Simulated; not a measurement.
All-electron atom: Kr3+ in [Ar] 3d9.5 4s2 4p3 5s0.5 (fractional occupations, a model configuration). Method: scalar-relativistic Kohn-Sham, LDA (Slater exchange, Perdew-Wang correlation), spin-polarised, spherical densities, finite nucleus; open shells are filled with parallel spins first; Fermi nuclear charge, rms radius 4.1884 fm; computed with a radial shooting solver on a logarithmic mesh with Libxc functionals.

X-ray form factor f0, the Fourier transform of the density (f0(0) = 33):

sin(theta)/lambda (1/angstrom),f0 (electrons)
0.05,32.544
0.1,31.331
0.15,29.689
0.2,27.895
0.25,26.103
0.3,24.389
0.4,21.320
0.5,18.714
0.6,16.436
0.8,12.599
1,9.775
1.25,7.591
1.5,6.390
2,5.057

Run time: the calculation behind this needed 0.21 s of wall time on one thread (processor not recorded).
